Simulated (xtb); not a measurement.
H2BO3, charge -1, singlet, at a GFN2-xTB geometry (a state made from the parent by changing its charge), atoms displaced at random by about 0.05 Å a coordinate; GFN2-xTB with ALPB(cs2) run with xtb.

Here is a job for xtb.
```
$ xtb mol.xyz --gfn 2 --chrg -1 --opt --alpb cs2 --json

# file mol.xyz
6

O      1.38482588    -0.47562120    -0.03718609
B      0.17916110    -0.03655216    -0.05498180
O     -1.06043799    -0.90462512    -0.10143929
O     -0.21003581     1.36722352     0.04170124
H     -1.72226045    -0.35598047     0.06738808
H     -1.12909088     1.37752205    -0.03743625
```

It wrote (shortened):

```
   ID    Z sym.   atoms
    1    8 O      1, 3, 4
    2    5 B      2
    3    1 H      5, 6

           -------------------------------------------------
          |                Calculation Setup                |
           -------------------------------------------------

           -------------------------------------------------
          |                 G F N 2 - x T B                 |
           -------------------------------------------------

      * Solvation model:               ALPB
        Solvent                        cs2
        Parameter file                 internal GFN2-xTB/ALPB
        Dielectric constant                2.6400E+00
        Reference state                gsolv [1 M gas/solution]
        Free energy shift                  4.9805E-03 Eh       3.1253E+00 kcal/mol
        Temperature                        2.9815E+02 K
        Density                            1.2600E+00 kg/L
        Solvent mass                       7.6140E+01 g/mol
        Interaction kernel             P16
        Born radius scaling (c1)           1.3548E+00
        Born radii integrator          GBOBC
        Born offset                        0.0000E+00 a0       0.0000E+00 AA
        H-bond correction              false
        Ion screening                  false
        Surface tension                    1.0000E-05 Eh       1.5569E+01 dyn/cm
        Grid points                               230 per atom

          ...................................................
          :                      SETUP                      :
          :.................................................:
          :  # basis functions                  18          :
          :  # atomic orbitals                  18          :
          :  # shells                           10          :
          :  # electrons                        24          :
          :  max. iterations                   250          :
          :  Hamiltonian                  GFN2-xTB          :
          :  restarted?                      false          :
          :  GBSA solvation                   true          :
          :  PC potential                    false          :
          :  electronic temp.          300.0000000     K    :
          :  accuracy                    1.0000000          :
          :  -> integral cutoff          0.2500000E+02      :
          :  -> integral neglect         0.1000000E-07      :
          :  -> SCF convergence          0.1000000E-05 Eh   :
[...]
         :: total energy             -14.814643741230 Eh    ::
 * total energy  :   -14.8146437 Eh     change       -0.5033343E-09 Eh
 * total energy  :   -14.8236943 Eh     change       -0.9050600E-02 Eh
 * total energy  :   -14.8235395 Eh     change        0.1548876E-03 Eh
 * total energy  :   -14.8245552 Eh     change       -0.1015719E-02 Eh
 * total energy  :   -14.8246432 Eh     change       -0.8801183E-04 Eh
 * total energy  :   -14.8247164 Eh     change       -0.7320578E-04 Eh
 * total energy  :   -14.8247320 Eh     change       -0.1557150E-04 Eh
 * total energy  :   -14.8247395 Eh     change       -0.7566324E-05 Eh
 * total energy  :   -14.8247464 Eh     change       -0.6846501E-05 Eh
 * total energy  :   -14.8247510 Eh     change       -0.4608735E-05 Eh
 * total energy  :   -14.8247533 Eh     change       -0.2364696E-05 Eh
   *** GEOMETRY OPTIMIZATION CONVERGED AFTER 11 ITERATIONS ***
         :: total energy             -14.824753348328 Eh    ::
[...]
      -------------------------------------------------------------
                  HL-Gap            0.2840228 Eh            7.7287 eV
             Fermi-level           -0.1271436 Eh           -3.4598 eV

     #   Z          covCN         q      C6AA      α(0)
     1   8 O        0.789    -0.750    30.171     7.362
     2   5 B        2.348     0.539    20.087     8.555
     3   8 O        1.585    -0.638    26.133     6.899
     4   8 O        1.585    -0.639    26.159     6.902
     5   1 H        0.806     0.244     0.915     1.502
     6   1 H        0.806     0.244     0.916     1.504

 Mol. C6AA /au·bohr⁶  :        481.363586
 Mol. C8AA /au·bohr⁸  :      10939.905968
 Mol. α(0) /au        :         32.723575

Wiberg/Mayer (AO) data.
largest (>0.10) Wiberg bond orders for each atom

 ---------------------------------------------------------------------------
     #   Z sym  total        # sym  WBO       # sym  WBO       # sym  WBO
 ---------------------------------------------------------------------------
     1   8 O    1.791 --     2 B    1.641
     2   5 B    3.355 --     1 O    1.641     3 O    0.855     4 O    0.853
     3   8 O    1.879 --     5 H    0.920     2 B    0.855
     4   8 O    1.877 --     6 H    0.920     2 B    0.853
     5   1 H    0.940 --     3 O    0.920
     6   1 H    0.940 --     4 O    0.920
 ---------------------------------------------------------------------------

Topologies differ in total number of bonds
Writing topology from bond orders to xtbtopo.mol

molecular dipole:
                 x           y           z       tot (Debye)
 q only:       -1.691       0.573       0.088
   full:       -2.314       0.793       0.101       6.223
molecular quadrupole (traceless):
                xx          xy          yy          xz          yz          zz
 q only:       -1.034      -0.889      -3.074       0.123      -0.476       4.107
  q+dip:       -0.897      -1.336      -3.972       0.150      -0.607       4.868
   full:       -0.766      -1.486      -4.211       0.153      -0.614       4.977

optimized geometry written to: xtbopt.xyz

           -------------------------------------------------
          | TOTAL ENERGY              -14.824753348328 Eh   |
          | GRADIENT NORM               0.000894230740 Eh/α |
          | HOMO-LUMO GAP               7.728654071699 eV   |
           -------------------------------------------------

normal termination of xtb
```
